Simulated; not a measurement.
Input (B3LYP-D3(BJ)/def2-TZVP):

Input:
```yaml
crystal:
  periodic: [false, false, false]
  atoms:
    - {symbol: C, position_ang: [1.84828887, 0.16523006, 0.90370738]}
    - {symbol: C, position_ang: [0.62330731, 0.57173046, 0.09423731]}
    - {symbol: C, position_ang: [-0.32104581, -0.61087502, -0.12962938]}
    - {symbol: C, position_ang: [-1.52834578, -0.19905683, -0.93062611]}
    - {symbol: C, position_ang: [-2.75329229, -0.27438849, -0.53191571]}
    - {symbol: H, position_ang: [2.50430188, 1.01896641, 1.05845779]}
    - {symbol: H, position_ang: [1.55160539, -0.22057568, 1.87656264]}
    - {symbol: H, position_ang: [2.40966153, -0.60964961, 0.38533385]}
    - {symbol: H, position_ang: [0.08453190, 1.36399356, 0.61872980]}
    - {symbol: H, position_ang: [0.94166005, 0.96996215, -0.87246446]}
    - {symbol: H, position_ang: [-0.64218690, -1.01415224, 0.83152738]}
    - {symbol: H, position_ang: [0.21143466, -1.39795011, -0.67117719]}
    - {symbol: H, position_ang: [-1.26303813, 0.20181570, -1.91920242]}
    - {symbol: H, position_ang: [-3.73684943, -0.06465584, -0.87804838]}
basis:
  gaussian:
    orbitals: def2-TZVP
hamiltonian:
  xc: b3lyp
  dispersion: d3bj
magnetization: {spin_polarized: true, initial_magnetization: 1}
relax: {f_tol: 0.002, max_steps: 150}
```

Output:

```
WARN dft: RAYON_NUM_THREADS=12 ignored (pool sized by the plan → 12); use --threads N
Functional definition: B3LYP
integrals: 0.12 GiB planned
1296 factors; their error is unknown
0.31 GiB of the device are held for the grids
1.03 GiB of device memory are held for the factors and their scratch space
mean field: 1.20 GiB planned
mean field evaluation 1: about -5318.1507 eV, gradient 5.2e1 eV
mean field evaluation 2: about -5308.4531 eV, gradient 6.7e1 eV
mean field evaluation 4: about -5331.2584 eV, gradient 6.2e0 eV
mean field evaluation 8: about -5331.4415 eV, gradient 1.1e-1 eV
mean field evaluation 16: about -5331.4106 eV, gradient 1.5e-3 eV
mean field -5331.41063309 eV, -195.9257270063 hartree, gradient 6.7e-5 eV, S^2 0.758548; 0 other end points of the search recorded, 0 dependent functions left out
the calculation of the forces begins
reference -5331.41093270 eV, -195.9257380165 hartree; 20, 19 occupied and 189, 190 virtual orbitals, 1296 factors
relax step   1: F+E_penalty+E_count = -5331.85856558 eV  Δ(F+E_penalty+E_count) = +0.000e0 eV  max|allowed force component| = 8.938e-1 eV/Å  Δτ_max = 0.0000 Å  (34 SCF iters, accepted)
these checks for a lower state are left out or cut short: starts, cluster_reference, orbital_swaps, neighbouring_geometries, increment
integrals: 0.12 GiB planned
1296 factors; their error is unknown
0.31 GiB of the device are held for the grids
1.03 GiB of device memory are held for the factors and their scratch space
mean field: 1.20 GiB planned
mean field -5331.43383583 eV, -195.9265796912 hartree, gradient 2.4e-5 eV, S^2 0.758877; 0 other end points of the search recorded, 0 dependent functions left out
the calculation of the forces begins
reference -5331.43413678 eV, -195.9265907507 hartree; 20, 19 occupied and 189, 190 virtual orbitals, 1296 factors
relax step   2: F+E_penalty+E_count = -5331.87862649 eV  Δ(F+E_penalty+E_count) = -2.006e-2 eV  max|allowed force component| = 4.257e-1 eV/Å  Δτ_max = 0.0349 Å  (39 SCF iters, accepted)
these checks for a lower state are left out or cut short: starts, cluster_reference, orbital_swaps, neighbouring_geometries, increment
integrals: 0.12 GiB planned
1296 factors; their error is unknown
0.31 GiB of the device are held for the grids
1.03 GiB of device memory are held for the factors and their scratch space
mean field: 1.20 GiB planned
mean field evaluation 32: about -5331.4381 eV, gradient 5.6e-3 eV
mean field -5331.43805773 eV, -195.9267348430 hartree, gradient 2.0e-5 eV, S^2 0.759022; 0 other end points of the search recorded, 0 dependent functions left out
the calculation of the forces begins
reference -5331.43835933 eV, -195.9267459265 hartree; 20, 19 occupied and 189, 190 virtual orbitals, 1296 factors
relax step   3: F+E_penalty+E_count = -5331.88214739 eV  Δ(F+E_penalty+E_count) = -3.521e-3 eV  max|allowed force component| = 1.282e-1 eV/Å  Δτ_max = 0.0295 Å  (38 SCF iters, accepted)
these checks for a lower state are left out or cut short: starts, cluster_reference, orbital_swaps, neighbouring_geometries, increment
integrals: 0.12 GiB planned
1296 factors; their error is unknown
0.31 GiB of the device are held for the grids
1.03 GiB of device memory are held for the factors and their scratch space
mean field: 1.20 GiB planned
mean field -5331.43919459 eV, -195.9267766220 hartree, gradient 2.1e-5 eV, S^2 0.759006; 0 other end points of the search recorded, 0 dependent functions left out
the calculation of the forces begins
reference -5331.43949588 eV, -195.9267876939 hartree; 20, 19 occupied and 189, 190 virtual orbitals, 1296 factors
relax step   4: F+E_penalty+E_count = -5331.88354225 eV  Δ(F+E_penalty+E_count) = -1.395e-3 eV  max|allowed force component| = 6.729e-2 eV/Å  Δτ_max = 0.0125 Å  (38 SCF iters, accepted)
these checks for a lower state are left out or cut short: starts, cluster_reference, orbital_swaps, neighbouring_geometries, increment
integrals: 0.12 GiB planned
1296 factors; their error is unknown
0.31 GiB of the device are held for the grids
1.03 GiB of device memory are held for the factors and their scratch space
mean field: 1.20 GiB planned
mean field -5331.43955372 eV, -195.9267898198 hartree, gradient 2.2e-5 eV, S^2 0.758972; 0 other end points of the search recorded, 0 dependent functions left out
the calculation of the forces begins
reference -5331.43985490 eV, -195.9268008878 hartree; 20, 19 occupied and 189, 190 virtual orbitals, 1296 factors
relax step   5: F+E_penalty+E_count = -5331.88407421 eV  Δ(F+E_penalty+E_count) = -5.320e-4 eV  max|allowed force component| = 2.485e-2 eV/Å  Δτ_max = 0.0099 Å  (39 SCF iters, accepted)
these checks for a lower state are left out or cut short: starts, cluster_reference, orbital_swaps, neighbouring_geometries, increment
integrals: 0.12 GiB planned
1296 factors; their error is unknown
0.31 GiB of the device are held for the grids
1.03 GiB of device memory are held for the factors and their scratch space
mean field: 1.20 GiB planned
mean field -5331.43969970 eV, -195.9267951844 hartree, gradient 2.4e-5 eV, S^2 0.758958; 0 other end points of the search recorded, 0 dependent functions left out
the calculation of the forces begins
reference -5331.44000085 eV, -195.9268062512 hartree; 20, 19 occupied and 189, 190 virtual orbitals, 1296 factors
relax step   6: F+E_penalty+E_count = -5331.88429327 eV  Δ(F+E_penalty+E_count) = -2.191e-4 eV  max|allowed force component| = 1.828e-2 eV/Å  Δτ_max = 0.0115 Å  (39 SCF iters, accepted)
these checks for a lower state are left out or cut short: starts, cluster_reference, orbital_swaps, neighbouring_geometries, increment
integrals: 0.12 GiB planned
1296 factors; their error is unknown
0.31 GiB of the device are held for the grids
1.03 GiB of device memory are held for the factors and their scratch space
mean field: 1.20 GiB planned
mean field -5331.43975867 eV, -195.9267973516 hartree, gradient 2.4e-5 eV, S^2 0.758967; 0 other end points of the search recorded, 0 dependent functions left out
the calculation of the forces begins
reference -5331.44005981 eV, -195.9268084181 hartree; 20, 19 occupied and 189, 190 virtual orbitals, 1296 factors
relax step   7: F+E_penalty+E_count = -5331.88435011 eV  Δ(F+E_penalty+E_count) = -5.684e-5 eV  max|allowed force component| = 4.415e-3 eV/Å  Δτ_max = 0.0077 Å  (39 SCF iters, accepted)
these checks for a lower state are left out or cut short: starts, cluster_reference, orbital_swaps, neighbouring_geometries, increment
integrals: 0.12 GiB planned
1296 factors; their error is unknown
0.31 GiB of the device are held for the grids
1.03 GiB of device memory are held for the factors and their scratch space
mean field: 1.20 GiB planned
mean field evaluation 64: about -5331.4705 eV, gradient 5.5e-4 eV
mean field -5331.43977994 eV, -195.9267981330 hartree, gradient 2.4e-5 eV, S^2 0.758967; 0 other end points of the search recorded, 0 dependent functions left out
the calculation of the forces begins
reference -5331.44008106 eV, -195.9268091990 hartree; 20, 19 occupied and 189, 190 virtual orbitals, 1296 factors
relax step   8: F+E_penalty+E_count = -5331.88435734 eV  Δ(F+E_penalty+E_count) = -7.230e-6 eV  max|allowed force component| = 2.803e-3 eV/Å  Δτ_max = 0.0031 Å  (39 SCF iters, accepted)
these checks for a lower state are left out or cut short: starts, cluster_reference, orbital_swaps, neighbouring_geometries, increment
integrals: 0.12 GiB planned
1296 factors; their error is unknown
0.31 GiB of the device are held for the grids
1.03 GiB of device memory are held for the factors and their scratch space
mean field: 1.20 GiB planned
mean field -5331.43977774 eV, -195.9267980524 hartree, gradient 2.4e-5 eV, S^2 0.758969; 0 other end points of the search recorded, 0 dependent functions left out
the calculation of the forces begins
reference -5331.44007885 eV, -195.9268091180 hartree; 20, 19 occupied and 189, 190 virtual orbitals, 1296 factors
relax step   9: F+E_penalty+E_count = -5331.88436006 eV  Δ(F+E_penalty+E_count) = -2.720e-6 eV  max|allowed force component| = 1.974e-3 eV/Å  Δτ_max = 0.0018 Å  (39 SCF iters, accepted)
integrals: 0.12 GiB planned
1296 factors; their error is unknown
0.31 GiB of the device are held for the grids
1.03 GiB of device memory are held for the factors and their scratch space
mean field: 1.20 GiB planned
mean field evaluation 96: about -5331.4398 eV, gradient 6.9e-3 eV
mean field -5331.43977774 eV, -195.9267980524 hartree, gradient 2.4e-5 eV, S^2 0.758969; 1 other end points of the search recorded, 0 dependent functions left out
the calculation of the forces begins
reference -5331.44007885 eV, -195.9268091180 hartree; 20, 19 occupied and 189, 190 virtual orbitals, 1296 factors
Total energy: -5331.88466117 eV, -195.9431472167 hartree
Atom 0 at     1.870365     0.168410     0.900247 Å, force     0.000609    -0.000590    -0.001107 eV/Å
Atom 1 at     0.626166     0.572042     0.115221 Å, force    -0.000473    -0.000480     0.001345 eV/Å
Atom 2 at    -0.328265    -0.603630    -0.119479 Å, force     0.001407     0.001760     0.001279 eV/Å
Atom 3 at    -1.532736    -0.215635    -0.934554 Å, force    -0.001974    -0.000208    -0.000488 eV/Å
Atom 4 at    -2.776160    -0.266154    -0.544910 Å, force     0.000806     0.000279    -0.001318 eV/Å
Atom 5 at     2.533711     1.020423     1.058787 Å, force    -0.000079     0.000030     0.000179 eV/Å
Atom 6 at     1.603183    -0.232802     1.880683 Å, force    -0.000367     0.000042     0.000111 eV/Å
Atom 7 at     2.436963    -0.601857     0.371432 Å, force     0.000052     0.000103    -0.000088 eV/Å
Atom 8 at     0.089191     1.362460     0.646640 Å, force    -0.000390    -0.000084    -0.000352 eV/Å
Atom 9 at     0.919661     0.996002    -0.850302 Å, force    -0.000199    -0.000449    -0.000176 eV/Å
Atom 10 at    -0.653850    -1.016053     0.837681 Å, force     0.000048    -0.000065    -0.000572 eV/Å
Atom 11 at     0.212282    -1.400021    -0.643692 Å, force     0.000028    -0.000015     0.000182 eV/Å
Atom 12 at    -1.316697     0.159210    -1.942027 Å, force     0.000112    -0.000180     0.000277 eV/Å
Atom 13 at    -3.753782    -0.042001    -0.940235 Å, force     0.000420    -0.000143     0.000727 eV/Å
Dipole moment:     0.115637     0.056732    -0.104581 e Å
```
